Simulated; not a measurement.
Pu33+, configuration [Kr] 4d10 4f14 5s1.

Calculated with a radial shooting solver on a logarithmic mesh with Libxc functionals: scalar-relativistic Kohn-Sham, PBE, spin-polarised, spherical densities, point nucleus; open shells are filled with parallel spins first (spin-orbit coupling, left out, can overturn this in heavy ions).

Energy parts (hartree):
part                       energy
total                 -29061.1895
kinetic                34639.3120
electron-nucleus      -71637.4145
Hartree                 8388.7604
exchange-correlation    -451.8473

Orbitals (lengths in bohr, moments of r in powers of bohr; <r^-3> diverges for s and p1/2):
1s up: occ. 1; eigenvalue (hartree) -4536.438; <r> 0.01320; <1/r> 128.1
1s down: occ. 1; eigenvalue (hartree) -4536.420; <r> 0.01320; <1/r> 128.1
2s up: occ. 1; eigenvalue (hartree) -885.3121; <r> 0.05540; <1/r> 30.18
2s down: occ. 1; eigenvalue (hartree) -885.3015; <r> 0.05540; <1/r> 30.18
2p up: occ. 3; eigenvalue (hartree) -735.7451; <r^-3> 52180; <r> 0.05197; <1/r> 24.84
2p down: occ. 3; eigenvalue (hartree) -735.7349; <r^-3> 52180; <r> 0.05197; <1/r> 24.84
3s up: occ. 1; eigenvalue (hartree) -251.8395; <r> 0.1428; <1/r> 11.11
3s down: occ. 1; eigenvalue (hartree) -251.8290; <r> 0.1428; <1/r> 11.11
3p up: occ. 3; eigenvalue (hartree) -210.5198; <r^-3> 12820; <r> 0.1476; <1/r> 9.619
3p down: occ. 3; eigenvalue (hartree) -210.5093; <r^-3> 12820; <r> 0.1476; <1/r> 9.619
3d up: occ. 5; eigenvalue (hartree) -176.1758; <r^-3> 1397; <r> 0.1343; <1/r> 8.905
3d down: occ. 5; eigenvalue (hartree) -176.1654; <r^-3> 1397; <r> 0.1343; <1/r> 8.905
4s up: occ. 1; eigenvalue (hartree) -90.60467; <r> 0.3063; <1/r> 4.898
4s down: occ. 1; eigenvalue (hartree) -90.58400; <r> 0.3062; <1/r> 4.899
4p up: occ. 3; eigenvalue (hartree) -76.95517; <r^-3> 3500; <r> 0.3294; <1/r> 4.298
4p down: occ. 3; eigenvalue (hartree) -76.93012; <r^-3> 3503; <r> 0.3293; <1/r> 4.299
4d up: occ. 5; eigenvalue (hartree) -63.77085; <r^-3> 354.3; <r> 0.3383; <1/r> 3.908
4d down: occ. 5; eigenvalue (hartree) -63.74123; <r^-3> 354.7; <r> 0.3381; <1/r> 3.910
4f up: occ. 7; eigenvalue (hartree) -50.06874; <r^-3> 82.16; <r> 0.3262; <1/r> 3.599
4f down: occ. 7; eigenvalue (hartree) -50.03911; <r^-3> 82.30; <r> 0.3259; <1/r> 3.602
5s up: occ. 1; eigenvalue (hartree) -44.13632; <r> 0.5835; <1/r> 2.461
5s down: occ. 0; eigenvalue (hartree) -44.02583; <r> 0.5833; <1/r> 2.461
5p up: occ. 0; eigenvalue (hartree) -39.03790; <r^-3> 1166; <r> 0.6309; <1/r> 2.212
5p down: occ. 0; eigenvalue (hartree) -38.92719; <r^-3> 1165; <r> 0.6308; <1/r> 2.212
5d up: occ. 0; eigenvalue (hartree) -33.71725; <r^-3> 117.9; <r> 0.6732; <1/r> 2.016
5d down: occ. 0; eigenvalue (hartree) -33.60678; <r^-3> 117.9; <r> 0.6729; <1/r> 2.016
5f up: occ. 0; eigenvalue (hartree) -28.30233; <r^-3> 26.67; <r> 0.7101; <1/r> 1.828
5f down: occ. 0; eigenvalue (hartree) -28.19020; <r^-3> 26.67; <r> 0.7095; <1/r> 1.829
6s up: occ. 0; eigenvalue (hartree) -26.50887; <r> 0.9509; <1/r> 1.506
6s down: occ. 0; eigenvalue (hartree) -26.37671; <r> 0.9512; <1/r> 1.507

The highest occupied level is 5s up at -1201.0 eV. Spin moment in Bohr magnetons: 1. For comparison, the ionisation energy in NIST's Atomic Spectra Database is 1220 eV (theoretical). In exact Kohn-Sham theory the highest level is minus the ionisation energy; the functional's error, spin-orbit coupling or QED terms that a run lacks, the filling of open shells and the uncertainty of a tabulated value can all part the two. Summed over all electrons, <r^2> = 4.793 bohr^2, which gives a Langevin (diamagnetic) susceptibility term of -3.8 x 10^-6 cm^3/mol.

Timing: the calculation behind this took 0.26 s of wall time on one thread (processor not recorded).
